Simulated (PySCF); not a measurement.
Si(H)(F)2(OMe) (CH4F2OSi), SMILES CO[SiH](F)F. Heavy atoms are numbered as in [SiH:1]([F:2])([F:3])[O:4][CH3:5]. Hydrogens are named by the atom that carries them.

Coordinates come from a r2SCAN-D4/def2-SVP optimisation. The values are those of a single conformer.

The numbers are results of PBE/def2-TZVP (PySCF), not measurements.

Atomic charges (e), one atom of each kind:

```
atom       meta-Löwdin         IAO
---------  -----------  ----------
Si1 (SiH)         1.42  (withheld)
F2               -0.48  (withheld)
O4               -0.58  (withheld)
C5 (CH3)         -0.14       -0.22
H on Si1         -0.11       -0.15
H on C5           0.12        0.14
```

Task: Fill in the missing entries. (An estimate is asked for; the answer gives what the named calculation found.)

Result: 
- Si1 (SiH), IAO: 1.56
- F2, IAO: -0.51
- O4, IAO: -0.62

Computed Mayer and Wiberg (Löwdin basis) orders of the bonds:
```
bond    Mayer  Wiberg
------  -----  ------
Si1–F2   1.16    1.74
Si1–F3   1.16    1.74
Si1–O4   1.28    1.65
O4–C5    0.95    1.49
```
